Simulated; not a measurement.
Correlation energies from several functionals, in hartree. Species: Os3+ [Xe] 4f14 5d5; Ir70+ [He] 2s2 2p3; Ca17+ [He] 2s1; Cu+ [Ar] 3d10. Calculated with a radial shooting solver on a logarithmic mesh with Libxc functionals: non-relativistic Kohn-Sham, PBE, spin-polarised, spherical densities, point nucleus. Every spin shell is full or empty, so the densities are truly spherical. Functionals are evaluated on that one density, not self-consistently.

\begin{tabular}{lrrrr}
functional & Os3+ & Ir70+ & Ca17+ & Cu+ \\ \hline
PW92 & -7.6545 & -0.92731 & -0.29395 & -2.5138 \\
PBE & -4.4717 & -0.23017 & -0.058761 & -1.3261 \\
PBEsol & -5.0090 & -0.28685 & -0.077381 & -1.5187 \\
P86 & -5.0197 & -0.62990 & -0.14253 & -1.5020 \\
AM05 & -7.2119 & -0.83209 & -0.25745 & -2.3143 \\
OP (B88) & -3.8815 & -0.30059 & -0.087836 & -1.3063 \\
TPSS & -4.4674 & -0.23631 & -0.057116 & -1.3293 \\
B95 & -5.5514 & -0.43704 & -0.10512 & -1.5851 \\
\end{tabular}

Run times: 4 timed runs behind this took 0.05 to 0.21 s of wall time each, on one thread (processor not recorded).
